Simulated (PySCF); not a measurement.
Species: C5H7O2S (doublet state).
SMILES with atom numbers: `[CH3:1][C@H:2]1[CH:3]=[CH:4][CH:5][S:6]1(=[O:7])=[O:8]` (hydrogens: H9, H10, H11 on C1; H12 on C2; H13 on C3; H14 on C4; H15 on C5)

Computed, not measured: UKS B3LYP, pcH-1 on C H O S, non-relativistic, mean-field spin-orbit, GIAO in PySCF. The structure is a single GFN2-xTB conformer in the gas phase; no vibrational or solvent corrections. Couplings are sensitive to structure, and on GFN2-xTB geometries they can be far from those on DFT ones. Stability of the SCF solution: not tested. ⟨S²⟩ is 0.774 where a pure state has 0.75.

Principal values of hyperfine tensors in MHz (contact, dipolar and spin–orbit terms together), for some of the nuclei:

| atom | isotope | A1 | A2 | A3 |
| --- | --- | --- | --- | --- |
| H12 | 1H | 68.91 | 69.94 | 77.97 |
| C5 | 13C | 10.02 | 11.48 | 156.46 |
| C3 | 13C | 4.27 | 5.99 | 160.66 |
| C4 | 13C | -71.90 | -33.58 | -29.34 |
| H13 | 1H | -68.41 | -43.81 | -17.26 |
| C2 | 13C | -24.68 | -22.90 | -21.92 |
| C1 | 13C | 14.66 | 14.77 | 19.30 |
| H14 | 1H | 9.71 | 13.77 | 20.04 |

(1) Give the isotropic coupling of each nucleus in MHz and in mT (g = 2.0023), and the anisotropic part.

(2) What spin density at the nucleus of C3 lies behind its contact coupling (g_N = 1.40482)?

(3) H15 (1H, g_N = 5.58569) isn't in the table. Its spin density at the nucleus is -0.00923 bohr⁻³. What is its contact coupling?

(4) Name the largest traceless tensor T of the table and describe it.

(5) In a single crystal, with the field along each principal axis of the tensor of C5 in turn, what first-order splitting does this nucleus give (isotropic g, quadrupole terms neglected)?

Results:

(1) a_iso is a third of the trace, T = A − a_iso, and a(mT) = a(MHz)/(g × 13.996). The tensors hold a spin–orbit part: the run splits a_iso into a_FC + a_SO, and T includes its anisotropic share.

```
atom  a_iso (MHz)    a_FC   a_SO  a_iso (mT)      T1      T2      T3
 H12        72.27   72.27   0.00       2.579   -3.36   -2.33    5.69
  C5        59.32   59.41  -0.09       2.117  -49.30  -47.84   97.14
  C3        56.97   57.05  -0.08       2.033  -52.70  -50.99  103.69
  C4       -44.94  -44.96   0.02      -1.604  -26.96   11.36   15.60
 H13       -43.16  -43.17   0.01      -1.540  -25.25   -0.65   25.90
  C2       -23.17  -23.17   0.00      -0.827   -1.51    0.27    1.25
  C1        16.24   16.25   0.00       0.580   -1.58   -1.47    3.06
 H14        14.51   14.51   0.00       0.518   -4.80   -0.74    5.54
```

(2) a_FC = (2μ0/3) gₑ μB g_N μN ρ(0)/(2S·h) = 800.24 MHz × g_N × ρ(0)/(2S), with ρ in bohr⁻³. With a_FC = 57.05 MHz and 2S = 1, ρ(0) = 0.05075 bohr⁻³.

(3) By the same relation, a_FC = -41.3 MHz. Its full tensor has the principal values -65.02, -42.23, -16.52 MHz.

(4) C3: -52.7, -51.0, 103.7 MHz, axial, in the ratio −1:−1:+2, the form that spin in one p orbital centred on that nucleus gives.

(5) 2 lines (I = 1/2), spaced by |A_i|/(g × 13.996): 0.36, 0.41, 5.58 mT along the axes of A1, A2 and A3.

The PySCF run behind this (15 atoms in its input) took 1.8 min of wall time on one thread of Arm Neoverse V2, with a peak memory of 0.96 GiB. The host was shared with other jobs.
